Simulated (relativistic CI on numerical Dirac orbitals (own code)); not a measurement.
## Level scheme of Lr⁴⁷⁺

Calculated at this level of theory: Dirac-Coulomb-Breit CI, orbitals from a KLI potential per configuration, model QED (radiative potential, 1s self-energy scaled to tabulated hydrogen-like ionisation energies), unscaled Slater integrals (own radial code, finite nucleus).

Configurations in the expansion (outside the closed core [Ar] 3d10): 4s²4p⁶4d¹⁰4f¹⁰, 4s²4p⁶4d⁹4f¹¹, 4s²4p⁶4d¹⁰4f⁹5s, 4s²4p⁶4d⁸4f¹², 4s²4p⁵4d¹⁰4f¹¹, 4s²4p⁶4d¹⁰4f⁸5s², 4s²4p⁴4d¹⁰4f¹², 4s4p⁶4d¹⁰4f¹¹, 4s²4p⁵4d⁹4f¹², 4p⁶4d¹⁰4f¹², 4s4p⁶4d⁹4f¹². Levels of other configurations are missing.

The lowest level is 4s²4p⁶4d¹⁰4f¹⁰ ⁵I8, with 53 % of that term; Hund's rules for 4s²4p⁶4d¹⁰4f¹⁰ give ⁵I with J = 8, in agreement.

| No. | Configuration | Term | J | E (cm⁻¹) | % | Next component (%) | jj configuration (%) |
| --- | --- | --- | --- | --- | --- | --- | --- |
| 1 | 4s²4p⁶4d¹⁰4f¹⁰ | ⁵I | 8 | 0 | 53 | 37 ³K | 4f7/2^4 (96) |
| 2 | 4s²4p⁶4d¹⁰4f¹⁰ | ³G | 5 | 57078 | 47 | 18 ⁵F | 4f7/2^4 (97) |
| 3 | 4s²4p⁶4d¹⁰4f¹⁰ | ³D | 2 | 65435 | 29 | 24 ³P | 4f7/2^4 (99) |
| 4 | 4s²4p⁶4d¹⁰4f¹⁰ | ³H | 6 | 96165 | 48 | 25 ⁵G | 4f7/2^4 (91) |
| 5 | 4s²4p⁶4d¹⁰4f¹⁰ | ³F | 4 | 110556 | 50 | 17 ⁵F | 4f7/2^4 (93) |
| 6 | 4s²4p⁶4d¹⁰4f¹⁰ | ³F | 4 | 118207 | 37 | 25 ¹G | 4f7/2^4 (94) |
| 7 | 4s²4p⁶4d¹⁰4f¹⁰ | ¹D | 2 | 163030 | 28 | 22 ³P | 4f7/2^4 (88) |
| 8 | 4s²4p⁶4d¹⁰4f¹⁰ | ⁵I | 7 | 181802 | 75 | 22 ³K | 4f5/2^5 4f7/2^5 (97) |
| 9 | 4s²4p⁶4d¹⁰4f¹⁰ | ⁵I | 8 | 214611 | 37 | 24 ¹L | 4f5/2^5 4f7/2^5 (94) |
| 10 | 4s²4p⁶4d¹⁰4f¹⁰ | ⁵F | 5 | 235442 | 37 | 26 ³H | 4f5/2^5 4f7/2^5 (96) |
| 11 | 4s²4p⁶4d¹⁰4f¹⁰ | ³G | 4 | 238433 | 38 | 26 ⁵F | 4f5/2^5 4f7/2^5 (98) |
| 12 | 4s²4p⁶4d¹⁰4f¹⁰ | ⁵G | 6 | 243734 | 42 | 29 ³H | 4f5/2^5 4f7/2^5 (92) |
| 13 | 4s²4p⁶4d¹⁰4f¹⁰ | ³P | 0 | 248328 | 55 | 24 ¹S | 4f7/2^4 (83) |
| 14 | 4s²4p⁶4d¹⁰4f¹⁰ | ⁵F | 3 | 249363 | 42 | 31 ³D | 4f5/2^5 4f7/2^5 (98) |
| 15 | 4s²4p⁶4d¹⁰4f¹⁰ | ³D | 1 | 249813 | 53 | 26 ⁵F | 4f5/2^5 4f7/2^5 (99) |
| 16 | 4s²4p⁶4d¹⁰4f¹⁰ | ⁵S | 2 | 252359 | 36 | 30 ³F | 4f5/2^5 4f7/2^5 (97) |
| 17 | 4s²4p⁶4d¹⁰4f¹⁰ | ³L | 9 | 252509 | 80 | 20 ³M | 4f5/2^5 4f7/2^5 (100) |
| 18 | 4s²4p⁶4d¹⁰4f¹⁰ | ⁵G | 5 | 269039 | 48 | 23 ⁵F | 4f5/2^5 4f7/2^5 (93) |
| 19 | 4s²4p⁶4d¹⁰4f¹⁰ | ³I | 7 | 272850 | 49 | 21 ³K | 4f5/2^5 4f7/2^5 (96) |
| 20 | 4s²4p⁶4d¹⁰4f¹⁰ | ³M | 10 | 281414 | 83 | 17 ¹N | 4f5/2^5 4f7/2^5 (98) |
| 21 | 4s²4p⁶4d¹⁰4f¹⁰ | ³F | 3 | 283196 | 44 | 28 ⁵G | 4f5/2^5 4f7/2^5 (97) |
| 22 | 4s²4p⁶4d¹⁰4f¹⁰ | ⁵D | 4 | 283309 | 31 | 18 ¹G | 4f5/2^5 4f7/2^5 (93) |
| 23 | 4s²4p⁶4d¹⁰4f¹⁰ | ¹I | 6 | 299689 | 32 | 29 ³H | 4f5/2^5 4f7/2^5 (96) |
| 24 | 4s²4p⁶4d¹⁰4f¹⁰ | ³G | 5 | 305361 | 28 | 24 ³H | 4f5/2^5 4f7/2^5 (95) |
| 25 | 4s²4p⁶4d¹⁰4f¹⁰ | ⁵D | 3 | 312568 | 41 | 35 ³F | 4f5/2^5 4f7/2^5 (96) |
| 26 | 4s²4p⁶4d¹⁰4f¹⁰ | ³H | 4 | 316902 | 35 | 31 ¹G | 4f5/2^5 4f7/2^5 (97) |
| 27 | 4s²4p⁶4d¹⁰4f¹⁰ | ³H | 6 | 318337 | 27 | 26 ³I | 4f5/2^5 4f7/2^5 (90) |
| 28 | 4s²4p⁶4d¹⁰4f¹⁰ | ¹D | 2 | 318881 | 29 | 21 ³P | 4f5/2^5 4f7/2^5 (91) |
| 29 | 4s²4p⁶4d¹⁰4f¹⁰ | ¹L | 8 | 328436 | 40 | 37 ³K | 4f5/2^5 4f7/2^5 (93) |
| 30 | 4s²4p⁶4d¹⁰4f¹⁰ | ¹K | 7 | 347034 | 38 | 32 ³K | 4f5/2^5 4f7/2^5 (94) |

Energies count from the lowest computed level. Filled j subshells are mostly left out of the jj labels.

The mean weight of the leading LS term, summed over parents, in these 30 levels is 44 %, and that of the leading jj configuration (from the same eigenvectors) 95 %, so jj coupling describes them better and the LS labels are nominal.

At this charge energies of transitions that change n are usually good to better than 1 %, and those within a shell (Δn = 0) to a few per cent.

LS names give the leading component of a level, which can be under half, so a name can repeat, a term be missing and a line seem to break the LS rules.

Cost: the calculation behind this took 3 s (wall time) on one thread (processor not recorded).
